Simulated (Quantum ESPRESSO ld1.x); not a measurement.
All-electron atom: Rh in [Kr] 4d(up 4, down 4) 5s(up 0.5, down 0.5) (fractional occupations, a model configuration).

Method: scalar-relativistic Kohn-Sham, LDA (Slater exchange, Perdew-Zunger correlation), spin-polarised, spherical densities, point nucleus; computed with ld1.x of Quantum ESPRESSO 7.5.

Energy parts (eV):
total: -130056.82
kinetic: 134657.68
electron-nucleus: -314051.67
Hartree: 52978.75
exchange-correlation: -3641.59

Orbitals (lengths in bohr, moments of r in powers of bohr; r(max) is where P^2 peaks):
[
 {"orbital": "1s", "occ.": "2", "eigenvalue (eV)": "-23009.1", "<r^2>": "0.001441", "r(max)": "0.02120", "<1/r>": "47.00"},
 {"orbital": "2s", "occ.": "2", "eigenvalue (eV)": "-3336.62", "<r^2>": "0.02379", "r(max)": "0.1199", "<1/r>": "10.64"},
 {"orbital": "2p", "occ.": "6", "eigenvalue (eV)": "-2992.37", "<r^2>": "0.01871", "r(max)": "0.09578", "<1/r>": "10.31"},
 {"orbital": "3s", "occ.": "2", "eigenvalue (eV)": "-595.730", "<r^2>": "0.1753", "r(max)": "0.3519", "<1/r>": "3.704"},
 {"orbital": "3p", "occ.": "6", "eigenvalue (eV)": "-482.558", "<r^2>": "0.1777", "r(max)": "0.3449", "<1/r>": "3.531"},
 {"orbital": "3d", "occ.": "10", "eigenvalue (eV)": "-301.005", "<r^2>": "0.1643", "r(max)": "0.2909", "<1/r>": "3.306"},
 {"orbital": "4s", "occ.": "2", "eigenvalue (eV)": "-82.5534", "<r^2>": "1.088", "r(max)": "0.8798", "<1/r>": "1.406"},
 {"orbital": "4p", "occ.": "6", "eigenvalue (eV)": "-50.5318", "<r^2>": "1.343", "r(max)": "0.9425", "<1/r>": "1.256"},
 {"orbital": "4d", "occ.": "8", "eigenvalue (eV)": "-6.1470", "<r^2>": "3.192", "r(max)": "1.148", "<1/r>": "0.8639"},
 {"orbital": "5s", "occ.": "1", "eigenvalue (eV)": "-4.5928", "<r^2>": "12.25", "r(max)": "2.631", "<1/r>": "0.3941"}
]

The highest occupied level is 5s at -4.593 eV. The density falls to 0.001 e/bohr^3 at r = 4.41 bohr. Summed over all electrons, <r^2> = 51.24 bohr^2, which gives a Langevin (diamagnetic) susceptibility term of -40.6 x 10^-6 cm^3/mol.

Time and hardware: the run behind this took 0.81 s of wall time on one thread (processor not recorded).
